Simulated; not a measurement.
Intended: H$_{3}$O, charge +1, singlet, at a GFN2-xTB geometry, B3LYP/aug-cc-pVDZ.

The input:
Input:
```yaml
crystal:
  atoms:
    - {symbol: O, position_ang: [-0.00167239, -0.00130373, 0.07756824]}
    - {symbol: H, position_ang: [-0.56475946, -0.74616725, -0.23172079]}
    - {symbol: H, position_ang: [-0.36026076, 0.87153693, -0.20012221]}
    - {symbol: H, position_ang: [0.93839937, -0.11493987, -0.18870292]}
basis:
  gaussian:
    orbitals: aug-cc-pVDZ
hamiltonian:
  xc: b3lyp
total_charge: 1
```

Output, abridged:

```
Error: YAML parse error: error: line 2 column 3: crystal: missing field `lattice` (a structure is typed as `lattice` and `atoms`, a molecule's as `atoms` in Å alone, or read from a run's directory, `checkpoint`)
 --> <input>:2:3
  |
1 | crystal:
2 |   atoms:
  |   ^ crystal: missing field `lattice` (a structure is typed as `lattice` and `atoms`, a molecule's as `atoms` in Å alone, or read from a run's directory, `checkpoint`)
3 |     - {symbol: O, position_ang: [-0.00167239, -0.00130373, 0.077568…
4 |     - {symbol: H, position_ang: [-0.56475946, -0.74616725, -0.23172…
  |
```

Problem. Find the mistake and give the fix.

Solution. periodic was left out. The program stops before any SCF cycle: `Error: YAML parse error: error: line 2 column 3: crystal: missing field 'lattice' (a structure is typed as 'lattice' and 'atoms', a molecule's as 'atoms' in Å alone, or read from a run's directory, 'checkpoint')`. Mend: periodic: [false, false, false].
```diff
 crystal:
+  periodic: [false, false, false]
   atoms:
```
The mended run converges to -76.71472 Eh.
